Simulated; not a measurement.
Reactions of BClH$_{2}$Zn (`Cl[BH][ZnH]`).

Calculated with an electronic-structure code (gas phase, PBE0-D4/def2-TZVP geometries, no zero-point term in ΔE). CCSD(T)/CBS is the MP2 limit (def2-TZVPP, def2-QZVPP) plus CCSD(T) − MP2 in def2-TZVPP, frozen cores. This one scheme is used for every species. Elements past krypton have def2 core potentials. For Ga, Te outer-core shells are correlated without core-valence functions, which leaves a few kJ/mol of doubt a bond. Scalar relativity is left out up to krypton. Each species was taken in one conformer, which may not be the lowest.

(1) Order these by ΔE at CCSD(T)/CBS, lowest first. (Best estimate.)
A. `Cl[BH][ZnH]` + `[CH3][Zn][F]` → `[F][Zn][CH2]BCl` + `[ZnH2]`
B. `Cl[BH][ZnH]` + acetylene → `C#[C][ZnH]` + `BCl`
C. `Cl[BH][ZnH]` + `C#C[SiH2]C#N` → `C#C[BH][ZnH]` + `N#C[SiH2]Cl`
D. `Cl[BH][ZnH]` + ethanol → `CCOBCl` + `[ZnH2]`
E. `Cl[BH][ZnH]` + `[CH3][Ga]([CH3])[F]` → `[CH3][Ga]([CH3])[BH]Cl` + `[F][ZnH]`
F. `Cl[BH][ZnH]` + H₂Te → `ClB[TeH]` + `[ZnH2]`
G. `Cl[BH][ZnH]` + dimethylamine → `C[N](C)[ZnH]` + `BCl`
H. `Cl[BH][ZnH]` + `OC(F)F` → `FC(F)[O][ZnH]` + `BCl`

Largest T1 diagnostic: 0.018, for `[F][ZnH]`.

Answers

(1) D (-1.73 eV), H (-1.04 eV), F (-0.87 eV), B (-0.74 eV), A (-0.61 eV), G (-0.35 eV), C (-0.17 eV), E (+0.14 eV).

Wall-clock times of runs on species here (3 to 12 atoms): PBE0-D4/def2-TZVPP single point (21 runs), 0.25 to 4.7 s each; PBE0-D4/def2-TZVP vibrational analysis (19 runs), 1.5 s to 3.9 min each. They ran on 2 to 4 threads of various AMD EPYC, Arm Neoverse and Intel Xeon processors (where recorded). Some hosts were shared, and the program was a development build.
